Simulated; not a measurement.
Results of a calculation; reference values are marked as such.
Question: Rf I, 104 electrons, occupied as [Rn] 5f12 7s1 7p5 (not the ground configuration). Code: a radial shooting solver on a logarithmic mesh with Libxc functionals. Model: scalar-relativistic Kohn-Sham, PBE, spin-polarised, spherical densities, point nucleus; open shells are filled with parallel spins first (spin-orbit coupling, left out, can overturn this in heavy ions). Some entries of the table are withheld. Estimate them.

orbital  occ.  eigenvalue (hartree)  <r^2> (bohr^2)
1s up       1             -5819.064       0.0001797
1s down     1             -5819.063       0.0001797
2s up       1             -1144.337        0.002643
2s down     1             -1144.336        0.002643
2p up       3             -898.0504        0.002577
2p down     3             -898.0492        0.002577
3s up       1             -300.5986         0.01705
3s down     1             -300.5841         0.01705
3p up       3             -234.1666         0.01950
3p down     3             -234.1508         0.01950
3d up       5             -188.0898         0.01646
3d down     5             -188.0770         0.01646
4s up       1             -82.70996         0.07682
4s down     1             -82.70021         0.07682
4p up       3             -61.17590         0.09385
4p down     3             -61.16781         0.09385
4d up       5             -43.61320          0.1013
4d down     5             -43.60401          0.1012
4f up       7             -26.32504         0.09403
4f down     7             -26.31080         0.09400
5s up       1             -20.41512          0.3067
5s down     1             -20.37435          0.3064
5p up       3             -13.42897          0.4022
5p down     3             -13.37836          0.4017
5d up       5              -7.27154          0.5309
5d down     5              -7.21539          0.5306
6s up       1              -3.72458           1.369
6s down     1              -3.67858           1.374
6p up       3              -1.96283             (1)
6p down     3              -1.92714             (2)
5f up       7              -1.60143             (3)
5f down     5              -1.54643             (4)
7s up       1              -0.52058             (5)
7s down     0              -0.47730             (6)
7p up       3              -0.20015           14.44
7p down     2              -0.16742           15.67

Answer: 
(1) 6p up <r^2> (bohr^2): 2.104
(2) 6p down <r^2> (bohr^2): 2.107
(3) 5f up <r^2> (bohr^2): 0.9324
(4) 5f down <r^2> (bohr^2): 0.9377
(5) 7s up <r^2> (bohr^2): 7.790
(6) 7s down <r^2> (bohr^2): 7.938

The run behind this took 0.52 s of wall time on one thread (processor not recorded).
